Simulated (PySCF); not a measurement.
**Structure and specific rotation at 589.3 nm (origin-invariant length gauge)**

Method used: PySCF, TDDFT CAM-B3LYP/def2-SVPD circular dichroism and optical rotation, one conformer, gas phase. Geometry: GFN2-xTB.

Each molecule in one low-energy conformer. The parent is C=C1[C@@H](Cl)CO[C@@H]1F.

How does the specific rotation at 589.3 nm (origin-invariant length gauge) change along this series?
- C=C1[C@@H](Cl)CO[C@@H]1F (base)
- C=C1[C@H](Cl)CO[C@@H]1F (diastereomer)


```
                molecule  [α]589 (deg dm⁻¹ (g/mL)⁻¹)  S1 (eV)  R(S1), velocity form (10⁻⁴⁰ esu² cm²)
C=C1[C@@H](Cl)CO[C@@H]1F                      +339.2     6.18                                  +37.5
 C=C1[C@H](Cl)CO[C@@H]1F                      -129.3     6.39                                  -59.5
```
The specific rotation at 589.3 nm (origin-invariant length gauge) is lowest for C=C1[C@H](Cl)CO[C@@H]1F and highest for C=C1[C@@H](Cl)CO[C@@H]1F.

Timing: of two timed runs behind this (inputs of 14 atoms), the shorter needed 91 s of wall time and the longer 2.3 min, on one thread of Arm Neoverse N1 or Arm Neoverse V1. The hosts were shared, so the times are rough.
